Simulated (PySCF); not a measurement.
Chain-length series, n-germane methyl/methyl (end groups after the name). Gas-phase values, no solvent. One relaxed conformer stands for each flexible species; it need not be the lowest. Strings in code marks are SMILES.

The numbers are results of PBE-D3(BJ)/def2-TZVP // PBE0-D3(BJ)/def2-SVP in PySCF 2.14.0, not measurements. 

| n | species | LUMO (eV) |
|---|---|---|
| 2 | `[CH3][GeH2][GeH2][CH3]` (C–Ge–Ge–C torsion 179°) | -0.46 |
| 3 | `[CH3][GeH2][GeH2][GeH2][CH3]` (C–Ge–Ge–Ge torsion 180°, Ge–Ge–Ge–C torsion 180°) | -0.56 |
| 4 | `[CH3][GeH2][GeH2][GeH2][GeH2][CH3]` | -0.94 |
| 5 | `[GeH2]([GeH2][GeH2][GeH2][CH3])[GeH2][CH3]` | -1.23 |
| 6 | `[CH3][GeH2][GeH2][GeH2][GeH2][GeH2][GeH2][CH3]` | -1.42 |

### Question
Fit the LUMO to a + b/n by least squares and give the limit of the infinite chain.

### Answer
a = -1.75 eV and b = 2.86 eV, with a largest residual of 0.24 eV. The limit a is a rough one, since the points don't follow 1/n well: n = 3 and 4 lie above the line, and n = 2, 5 and 6 below it.
